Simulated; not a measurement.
Reactions of CH₃F₂NSi (`FC(F)=N[SiH3]`).

Gas-phase electronic energies from the program, PBE0-D4/def2-TZVP geometries. CBS: MP2 limit from def2 TZ/QZ plus the TZ coupled-cluster correction, frozen cores. This one scheme is used for every species. Functionals use def2-TZVPP. For Ge outer-core shells are correlated without core-valence functions, which leaves a few kJ/mol of doubt a bond. Scalar relativity is left out up to krypton. One conformer a species, not always the lowest.

```csv
reaction,PBE0-D4 (eV)
`FC(F)=N[SiH3]` + `FBN[SiH3]` → `FBN([SiH3])[SiH3]` + `N=C(F)F`,0.06
`FC(F)=N[SiH3]` + `OCS` → `[SiH3]OCS` + `N=C(F)F`,-0.36
`FC(F)=N[SiH3]` + `N=C=O` → `O=C=N[SiH3]` + `N=C(F)F`,-0.37
`FC(F)=N[SiH3]` + `[OH][Ge][Cl]` → `[SiH3][O][Ge][Cl]` + `N=C(F)F`,-0.42
`FC(F)=N[SiH3]` + `C#CO` → `OC#C[SiH3]` + `N=C(F)F`,0.01
`FC(F)=N[SiH3]` + `N[SiH2]S` → `N[SiH2]S[SiH3]` + `N=C(F)F`,-0.21
```

Problem. Give the CCSD(T)/CBS values in the same order. (An estimate is asked.)

Solution. The program gave: 0.03, -0.40, -0.38, -0.49, 0.05, -0.16 eV.

Largest T1 diagnostic: 0.018, for `N=C=O`.

Wall-clock times of runs on species here: PBE0-D4/def2-TZVP vibrational analysis (13 runs), 10 s to 2.4 min each. They ran on 2 to 4 threads of various Arm Neoverse and Intel Xeon processors (where recorded). Some shared hosts; development build.
